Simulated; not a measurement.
The gradient vanishes at this geometry of SiCl(OH)3.

```xyz
8

Si    -0.0109    -0.0249    -0.0109
O     -0.1301    -0.0664     1.6041
H     -0.9909    -0.2342     1.9902
O      1.5451     0.1256    -0.4358
H      2.1421    -0.5955    -0.2314
O     -0.8533     1.2346    -0.5839
H     -0.9326     1.3318    -1.5339
Cl    -0.7692    -1.7707    -0.7982
```
Charge 0, spin multiplicity 1.

Q: Minimum or saddle, according to PBE0/def2-TZVP, restricted?

A: Minimum. Vibrational wavenumbers (cm⁻¹): 130, 132, 268, 268, 276, 338, 338, 345, 538, 817, 817, 839 (the lowest ones).
